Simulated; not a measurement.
Input (HSE06/def2-TZVPD):

Input:
```yaml
crystal:
  periodic: [false, false, false]
  atoms:
    - {symbol: Sb, position_ang: [0.21348782, 0.15155298, -0.00564657]}
    - {symbol: F, position_ang: [-1.38497171, -0.98317830, 0.03663131]}
    - {symbol: F, position_ang: [-1.11370954, 1.75804384, 0.09439721]}
    - {symbol: F, position_ang: [1.28891696, -1.63366576, -0.09903129]}
basis:
  gaussian:
    orbitals: def2-TZVPD
hamiltonian:
  xc: {name: HSE06}
total_charge: -1
magnetization: {spin_polarized: true, initial_magnetization: 1}
output: {forces: true}
```

End of the output:

```
mean field: 1.11 GiB planned
mean field evaluation 1: about -14687.0399 eV, gradient 1.3e1 eV
mean field evaluation 2: about -14686.5376 eV, gradient 2.0e1 eV
mean field evaluation 4: about -14687.7424 eV, gradient 7.8e-1 eV
mean field evaluation 8: about -14687.7464 eV, gradient 5.7e-2 eV
mean field evaluation 16: about -14687.9343 eV, gradient 4.5e-5 eV
mean field -14687.93432476 eV, -539.7716305954 hartree, gradient 4.4e-5 eV, S^2 0.755132; 0 other end points of the search recorded, 0 dependent functions left out
the calculation of the forces begins
reference -14687.93437169 eV, -539.7716323202 hartree; 26, 25 occupied and 150, 151 virtual orbitals, 1074 factors
Total energy: -14687.93437169 eV, -539.7716323202 hartree
Atom 0 at     0.213488     0.151553    -0.005647 Å, force    -0.260318    -0.184797     0.006885 eV/Å
Atom 1 at    -1.384972    -0.983178     0.036631 Å, force     0.281884     0.200107    -0.007456 eV/Å
Atom 2 at    -1.113710     1.758044     0.094397 Å, force     0.114145    -0.184012    -0.009772 eV/Å
Atom 3 at     1.288917    -1.633666    -0.099031 Å, force    -0.135711     0.168702     0.010343 eV/Å
Dipole moment:     0.351422     0.249471    -0.009295 e Å
```
